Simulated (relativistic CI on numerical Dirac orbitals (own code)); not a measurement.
The 5f ions of charge 5+

Calculated at this level of theory: Dirac-Coulomb-Breit CI, orbitals from a KLI potential per configuration, a model potential for QED, valence Slater integrals scaled by 0.75 (own radial code, finite nucleus).

Each species is treated in one configuration, given outside its closed core, with all valence electrons in the open shell. Radial values are for the open shell of highest l, unscaled and averaged over j; ζ includes the Breit term. Labels give the leading LS character, summed over repeated terms.

```csv
Ion,Configuration,Its lowest level,LS weight (%),ζ (cm⁻¹),⟨r⟩ (bohr),⟨r²⟩ (bohr²),F² (cm⁻¹),F⁴ (cm⁻¹)
U⁵⁺,5f,²F°5/2,100,2045,1.277,1.918,,
Np⁵⁺,5f²,³H4,88,2336,1.23,1.778,81770,53690
Pu⁵⁺,5f³,⁴I°9/2,81,2642,1.187,1.658,84700,55660
Am⁵⁺,5f⁴,⁵I4,76,2964,1.148,1.552,87520,57550
Cm⁵⁺,5f⁵,⁶H°5/2,56,3302,1.113,1.459,90250,59380
Bk⁵⁺,5f⁶,J = 0 (mixed),44,3657,1.081,1.377,92920,61160
Cf⁵⁺,5f⁷,⁸S°7/2,67,4031,1.051,1.302,95510,62900
Es⁵⁺,5f⁸,⁷F6,60,4423,1.024,1.236,98050,64590
Fm⁵⁺,5f⁹,⁶H°15/2,59,4834,0.9981,1.175,100500,66260
Md⁵⁺,5f¹⁰,⁵I8,69,5265,0.974,1.119,103000,67880
No⁵⁺,5f¹¹,⁴I°15/2,87,5718,0.9514,1.068,105400,69490
Lr⁵⁺,5f¹²,³H6,96,6191,0.9301,1.022,107800,71060
```

Run times: 12 timed runs behind this needed 0.16 to 0.22 s of wall time each (median 0.18 s), on one thread (processor not recorded).
